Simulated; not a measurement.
Values are calculated unless marked as measured or tabulated.
Ga I, 31 electrons, occupied as [Ar] 3d10 4s2 4p1. Level of theory: Dirac Kohn-Sham, exchange-only PBE, spin-unpolarised, spherical densities, point nucleus; open shells are shared between the two j in proportion to 2j + 1 (a radial shooting solver on a logarithmic mesh with Libxc functionals).

Unscreened Slater integrals over Kohn-Sham orbitals (eV). Large and small components are both included.

F0(4p3/2,4p3/2): 6.7911
F2(4p3/2,4p3/2): 3.2932
F0(4p3/2,4p1/2): 6.8727
G2(4p3/2,4p1/2): 3.3333
F0(4p3/2,4s1/2): 8.0991
G1(4p3/2,4s1/2): 4.6379
F0(4p3/2,3d5/2): 9.2972
F2(4p3/2,3d5/2): 1.4472
G1(4p3/2,3d5/2): 0.55733
G3(4p3/2,3d5/2): 0.44824
F0(4p1/2,4p1/2): 6.9573
F0(4p1/2,4s1/2): 8.2348
G1(4p1/2,4s1/2): 4.8070
F0(4p1/2,3d5/2): 9.5072
G3(4p1/2,3d5/2): 0.47861
F0(4s1/2,4s1/2): 10.462
F0(4s1/2,3d5/2): 13.494
G2(4s1/2,3d5/2): 1.3586
F0(3d5/2,3d5/2): 31.224
F2(3d5/2,3d5/2): 14.302
F4(3d5/2,3d5/2): 8.8716

Run time: the run behind this took 0.15 s on one thread (processor not recorded).
